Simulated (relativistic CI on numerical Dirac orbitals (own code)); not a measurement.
U+: what numerical and physical settings do to a radial Dirac CI calculation

Reference input:

```
atom U  Z=92  charge=1  electrons=91
nucleus A=238  rms_radius_fm=5.8571
hamiltonian dirac-coulomb  breit=on  qed=on  c_scale=1
orbitals kli  potential=per-configuration
slater_scale 1
correlation none
mixing on
grid step=0.0125 r_max=161.8
scf mixing=0.4 start=green max_iterations=150 tolerance=2e-08 node_fill=0.05
configurations
  [Rn] 5f3 7s2
  [Rn] 5f2 6d 7s2
end
```

Computed lowest total energy -27988.09555 Ha, first excitation 4013.1 cm⁻¹, 37 SCF steps. Runs with settings changed; * marks those that are bad on purpose (the QED terms keep the true α when c is scaled):

| Changed | Outcome | Lowest level | ΔE (Ha) | First excitation (cm⁻¹) | SCF steps | Message |
| --- | --- | --- | --- | --- | --- | --- |
| SCF tolerance 1e-05, QED terms off | converged | 5f3 4I°_9/2 | -26.4 | 3994.7 | 28 |  |
| grid step 0.03, Breit term off, start potential thomas-fermi | converged | 5f3 4I°_9/2 | -37.6 | 4231.1 | 28 |  |
| grid step 0.03 | converged | 5f3 4I°_9/2 | 0.000546 | 4013.1 | 37 |  |
| charge 2 * | refused |  |  |  | 0 | configuration [Rn] 5f3 7s2 has 91 electrons, the ion has 90 |
| speed of light × 0.4 * | not converged |  |  |  | 1 | SCF of 1s2 2s2 2p6 3s2 3p6 3d10 4s2 4p6 4d10 4f14 5s2 5p6 5d10 5f3 6s2 6p6 7s2 stopped: an orbital could not be found |

With so few configurations and no correlation, terms lie too far apart (by 10 to 50 % near neutrality), their order can be wrong, and levels of other configurations are missing.
